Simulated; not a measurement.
A set of 12 reactions (redistribution), with CCSD(T)/CBS values in kJ/mol:

| reaction | ΔE |
| --- | --- |
| `[AlH2][SiH2][GeH3]` + `BSC(=C)Cl` → `C=C(Cl)[SiH2][AlH2]` + `B[S][GeH3]` | -74.7 |
| `OC1COB1[SiH3]` + `BN(C)[SiH2]F` → `CN([SiH3])[SiH2]F` + `BB1OCC1O` | 89.1 |
| `[F][Ge]([F])([F])[SiH3]` + `O=C1C[SiH]1O` → `O=C1C[SiH]1[SiH3]` + `[OH][Ge]([F])([F])[F]` | 68.0 |
| `N[SiH2]BF` + `O=C(O)[CH2][GeH3]` → `FB[CH2][GeH3]` + `N[SiH2]C(=O)O` | -63.2 |
| `BS[SiH2][SiH2][SiH3]` + `CO[SiH2]S` → `[SiH3][SiH2]O[SiH2]S` + `BS[SiH2]C` | -192.5 |
| `C[SiH2]N(C)C` + `N[SiH](F)P` → `CN(C)[SiH3]` + `C[Si](N)(F)P` | -5.8 |
| `C[O][Sn]([Cl])([Cl])[SeH]` + `[AlH2]/[N]=C\S` → `[AlH2]/[N]=C\[SeH]` + `C[O][Sn]([SH])([Cl])[Cl]` | 20.5 |
| `C=C[CH2][InH][Cl]` + `[OH][GaH][Cl]` → `[OH][InH][Cl]` + `C=C[CH2][GaH][Cl]` | 25.2 |
| `CCB(F)S` + `[NH2][Ti]([OH])([F])[F]` → `CCB(N)S` + `[OH][Ti]([F])([F])[F]` | -70.1 |
| `N[SiH2]C(Cl)Cl` + `C[SiH2]C(O)F` → `N[SiH2]C(O)F` + `C[SiH2]C(Cl)Cl` | -1.7 |
| `O[Si]1([SeH])CN1` + `[F][Ga]([F])[Cl]` → `O[Si]1(Cl)CN1` + `[F][Ga]([F])[SeH]` | -37.8 |
| `N[SiH](N)[Ga]([F])[Cl]` + `CB[SiH3]` → `[F][Ga]([SiH3])[Cl]` + `CB[SiH](N)N` | 11.5 |

Calculated with an electronic-structure code (gas phase, PBE0-D4/def2-TZVP geometries, no zero-point term in ΔE). CBS: MP2 limit from def2 TZ/QZ plus the TZ coupled-cluster correction, frozen cores. This one scheme is used for every species. Double bonds are as drawn, so ΔE can hold a change between cis and trans. Functionals use def2-TZVPP. B3LYP here is the variant with VWN-RPA as its local correlation; programs differ in this. def2 core potentials past Kr. For Ga, Ge, In, Se, Sn, Ti outer-core shells are correlated without core-valence functions, which leaves a few kJ/mol of doubt a bond. Scalar relativity is left out up to krypton. One conformer a species, not always the lowest. Close contacts that the SMILES don't draw, and that count in the energies: Al···Cl 2.59 Å in `C=C(Cl)[SiH2][AlH2]`.

(1) Give the mean, mean absolute and largest difference (level minus CCSD(T)/CBS, kJ/mol) for: PBE-D4, r2SCAN-D4, PBE0-D4, ωB97X-V, ωB97M-V, r2SCAN, PBE0, B3LYP, SCS-MP2/def2-TZVPP, CCSD(T)/def2-TZVPP, MP2/def2-QZVPP, SCS-MP2/def2-QZVPP, MP2/CBS(def2), CCSD/CBS(def2). (Estimate.)

The largest T1 diagnostic in the set is 0.024, for `[NH2][Ti]([OH])([F])[F]` (customary mark 0.02).

CCSD(T)/CBS is a level of theory with its own doubt, and the functionals carry their triple-zeta basis error, so these figures describe this set and don't rank the functionals.

Results:

(1) The calculation gave: 
```
             level  mean  mean absolute  largest
            PBE-D4   3.4            6.7     26.6
         r2SCAN-D4   0.3            2.9    -10.4
           PBE0-D4   2.3            4.8     17.7
           ωB97X-V   0.1            2.5    -10.0
           ωB97M-V  -0.9            2.7     -7.2
            r2SCAN   0.4            2.9     -9.9
              PBE0   2.7            4.6     16.6
             B3LYP   2.2            3.4     10.7
SCS-MP2/def2-TZVPP  -1.7            3.7     -8.2
CCSD(T)/def2-TZVPP  -0.6            3.3    -11.0
    MP2/def2-QZVPP  -1.7            2.9    -11.4
SCS-MP2/def2-QZVPP  -1.6            3.0    -10.8
     MP2/CBS(def2)  -1.4            3.0    -11.9
    CCSD/CBS(def2)  -0.1            1.4     -4.2
```

Wall-clock times of runs on species here (4 to 16 atoms): PBE-D4/def2-TZVPP single point (48 runs), 1 to 8 s each on 2 to 4 threads, plus one NVIDIA H100 GPU for 4 of the runs; r2SCAN-D4/def2-TZVPP single point (48 runs), 1.6 to 11 s each on 2 to 4 threads, plus one NVIDIA H100 GPU for 4 of the runs; B97M-V/def2-TZVPP single point (31 runs), 2.8 to 25 s each on 2 to 4 threads, plus one NVIDIA H100 GPU for 2 of the runs; CCSD(T)/def2-QZVPP single point (3 runs), 5 to 14 s each on one NVIDIA H100 GPU, with 2 threads; PBE0-D4/def2-TZVP relaxation (48 runs), 9 s to 2.8 min each on 2 to 4 threads, plus one NVIDIA H100 GPU for 5 of the runs; CCSD(T)/def2-TZVPP single point (48 runs), 2 s to 19 min each on 2 to 4 threads, plus one NVIDIA H100 GPU for 7 of the runs. They ran on various AMD EPYC, Arm Neoverse and Intel Xeon processors (where recorded). Some hosts and some GPUs were shared, and the program was a development build.
